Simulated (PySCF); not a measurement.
Species: C5H9BO2.
Numbering: `[CH2:1]1[CH2:2][O:3][B:4]([CH:5]2[CH2:6][CH2:7]2)[O:8]1` (hydrogens: H9, H10 on C1; H11, H12 on C2; H13 on C5; H14, H15 on C6; H16, H17 on C7)

Geometry (PBE0-D3(BJ)/def2-SVP, Å), atoms numbered from 1 in this order:
```
atom  x, y, z in Å
C1     2.318    0.856   -0.432
C2     1.937   -0.517   -1.020
O3     0.637   -0.775   -0.524
B4     0.181    0.359    0.099
C5    -1.240    0.480    0.693
C6    -2.393   -0.187   -0.032
C7    -1.904   -0.765    1.245
O8     1.119    1.355    0.131
H9     2.693    1.557   -1.193
H10    3.085    0.774    0.357
H11    2.624   -1.319   -0.706
H12    1.913   -0.507   -2.123
H13   -1.476    1.419    1.203
H14   -3.353    0.336   -0.031
H15   -2.168   -0.719   -0.961
H16   -2.523   -0.651    2.139
H17   -1.334   -1.697    1.204
```

All values: PBE0/pcSseg-1 and B3LYP/def2-SVPD (PySCF, non-relativistic), on one gas-phase PBE0-D3(BJ)/def2-SVP geometry that isn't relaxed in the solvent. The solvent is an IEF-PCM continuum (cavity from Bondi-type radii × 1.2). The model holds no explicit solvent molecules, cavitation or dispersion.

Gas phase at PBE0/pcSseg-1: HOMO -7.91 eV, LUMO 1.19 eV, dipole 1.65 D.

What does the continuum do to the energy, the frontier levels and the dipole at PBE0/pcSseg-1 in benzene and chloroform?

```csv
solvent,ε,E(solvent) − E(gas) (kcal/mol),polarisation term (kcal/mol),distortion of the solute (kcal/mol),HOMO (eV),LUMO (eV),dipole (D)
benzene,2.271,-2.10,-2.21,0.11,-7.87,1.18,1.83
chloroform,4.711,-3.36,-3.66,0.30,-7.86,1.16,1.94
```

The first energy column is the sum of the next two and covers electrostatics alone. From benzene to chloroform the lowering changes by a factor 1.60, Onsager's factor (ε − 1)/(2ε + 1) by 1.55 and ε itself by 2.1.

Which radius a makes the point-dipole formula ΔE = −[(ε − 1)/(2ε + 1)]·μ²/a³ give the value in chloroform, with the gas-phase dipole?

μ = 0.651 au and |ΔE| = 0.00535 Eh give a = 1.61 Å; the farthest nucleus lies 3.38 Å from the centroid of the nuclei, so such a sphere wouldn't even hold the nuclei. The formula assumes a rigid point dipole at the centre of a sphere.

Give the dipole vector in the frame of the coordinates (D, pointing from negative to positive charge), gas and chloroform.

Gas (1.49, -0.26, -0.68), solvent (1.74, -0.30, -0.79). Its length changes by +17 % and its direction by less than 1°.

Which IAO charges (PBE0/pcSseg-1) respond most in benzene (means over atoms taken as equivalent)?

```csv
atoms,environment,gas (e),solvent (e),change
O3/O8,boron-bound oxygen,-0.411,-0.418,-0.007
H9/H10/H11/H12,methylene hydrogen,+0.142,+0.146,+0.004
H14/H16,methylene hydrogen,+0.145,+0.148,+0.003
C6/C7,three-membered-ring carbon,-0.266,-0.269,-0.003
C5,sp3 carbon bound to boron,-0.292,-0.294,-0.002
B4,three-coordinate boron,+0.482,+0.480,-0.002
```

Which Mayer bond orders change most in benzene?

| bond | length (Å) | gas | solvent | change |
| --- | --- | --- | --- | --- |
| O8–C1 | 1.415 | 0.892 | 0.882 | -0.010 |
| C2–O3 | 1.415 | 0.898 | 0.889 | -0.009 |
| O3–B4 | 1.372 | 1.121 | 1.124 | +0.003 |
| B4–O8 | 1.368 | 1.169 | 1.172 | +0.003 |
| C1–C2 | 1.542 | 1.055 | 1.057 | +0.002 |
| B4–C5 | 1.545 | 0.949 | 0.951 | +0.002 |
| C5–H13 | 1.094 | 0.952 | 0.950 | -0.002 |
| C6–H14 | 1.093 | 0.957 | 0.955 | -0.002 |

Gas phase at B3LYP/def2-SVPD: HOMO -7.73 eV, LUMO 0.14 eV, dipole 1.47 D.

What does the continuum do to the energy, the frontier levels and the dipole at B3LYP/def2-SVPD in benzene?

```json
{"solvent": "benzene", "ε": "2.271", "E(solvent) − E(gas) (kcal/mol)": "-1.86", "polarisation term (kcal/mol)": "-1.98", "distortion of the solute (kcal/mol)": "0.12", "HOMO (eV)": "-7.69", "LUMO (eV)": "0.20", "dipole (D)": "1.66"}
```

How does the static polarisability (B3LYP/def2-SVPD, frozen core, with the continuum's full static response) change?

| medium | isotropic (au) | principal values (au) | ⟨r²⟩ of the electrons (bohr²) |
| --- | --- | --- | --- |
| gas | 75.5 | 65.0, 69.3, 92.0 | 1051.0 |
| benzene | 84.8 | 73.7, 79.0, 101.8 | 1050.3 |

The isotropic value in benzene is 1.12 times the gas-phase one; no cavity-field correction is applied. ⟨r²⟩ is taken about the centre of nuclear charge.

Wall-clock times with 17 atoms in the input: PBE0/pcSseg-1 NMR shielding (3 runs), 41 to 56 s each; TDDFT B3LYP/def2-SVPD (2 runs), 77 s to 9 min each. They ran on one thread of Arm Neoverse N1. Each time covers all that its run computed. The hosts were shared with other jobs, which can slow a run.
